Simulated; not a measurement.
Reactions of BrH$_{2}$InO, SMILES `[OH][InH][Br]`.

Program: an electronic-structure code. Geometries: PBE0-D4/def2-TZVP. ΔE: electronic, gas phase. CBS: MP2 limit from def2 TZ/QZ plus the TZ coupled-cluster correction, frozen cores. This one scheme is used for every species, atoms too. DFT in def2-TZVPP. Open shells (•) are unrestricted, without spin–orbit coupling. Spin–orbit coupling would lower the free atoms: a little for O; clearly for Br; strongly for In. Elements past krypton have def2 core potentials. Bonds to Br, In are less sure, by a few kJ/mol each and by 10 to 20 or more in all where they break to atoms, as the def2 sets lack core-valence functions. Scalar relativity is left out up to krypton. Each species was taken in one conformer, which may not be the lowest.

```json
{"reaction": "`[OH][InH][Br]` + H₂O → `[OH][InH][OH]` + HBr", "CCSD(T)/CBS(def2) (kJ/mol)": "105"}
{"reaction": "`[OH][InH][Br]` + HBr → `[Br][InH][Br]` + H₂O", "CCSD(T)/CBS(def2) (kJ/mol)": "-109"}
{"reaction": "`[OH][InH][Br]` + H₂ → `[Br][InH2]` + H₂O", "CCSD(T)/CBS(def2) (kJ/mol)": "12"}
{"reaction": "`[OH][InH][Br]` + H₂S → `[OH][InH][SH]` + HBr", "CCSD(T)/CBS(def2) (kJ/mol)": "?"}
{"reaction": "`[OH][InH][Br]` → Br• + 2 H• + In• + O•", "CCSD(T)/CBS(def2) (kJ/mol)": "1343"}
{"reaction": "`[OH][InH][Br]` + CH₃NH₂ → `C[NH][InH][OH]` + HBr", "CCSD(T)/CBS(def2) (kJ/mol)": "125"}
{"reaction": "`[OH][InH][Br]` + H₂ → `[OH][InH2]` + HBr", "CCSD(T)/CBS(def2) (kJ/mol)": "122"}
{"reaction": "`[OH][InH][Br]` + `[CH3]`• → `[OH][In][Br]`• + CH₄", "CCSD(T)/CBS(def2) (kJ/mol)": "?"}
```

(1) Fill in the missing values. (An estimate is asked.)

Largest T1 diagnostic: 0.018, for `[OH][In][Br]`•.

## Answers

(1) The calculation gave: `[OH][InH][Br]` + H₂S → `[OH][InH][SH]` + HBr: +43.5 kJ/mol; `[OH][InH][Br]` + `[CH3]`• → `[OH][In][Br]`• + CH₄: -171.8 kJ/mol.

Wall-clock times of runs on species here (2 to 10 atoms): PBE0-D4/def2-TZVPP single point (15 runs), 0.05 to 6 s each on 2 to 4 threads; CCSD(T)/def2-TZVPP single point (15 runs), 0.1 s to 4 min each on 2 to 4 threads, plus one NVIDIA H100 GPU for 2 of the runs; PBE0-D4/def2-TZVP relaxation (15 runs), 0.15 to 42 s each on 2 to 4 threads; PBE0-D4/def2-TZVP vibrational analysis (13 runs), 0.15 s to 2.3 min each on 2 to 4 threads. They ran on various AMD EPYC, Arm Neoverse and Intel Xeon processors (where recorded). Some hosts and some GPUs were shared, so the times are rough. The program was a development build.
